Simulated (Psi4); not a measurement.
antimony atom (Sb), quartet (all electrons, no relativity).

The Psi4 input:
```
memory 2 GB

molecule mol {
0 4
Sb    0.000000    0.000000    0.000000
}

set {
  basis 3-21g
  reference uks
  scf_type pk
}

energy('m06')
print_variables()
```

### Question
What is the computed number of basis functions (M06/3-21G in Psi4 1.11)?

### Answer
33

### Question
What <S^2> does M06/3-21G give?

### Answer
3.750

These values belong to the state on which the SCF converged, which isn't shown to be the lowest.
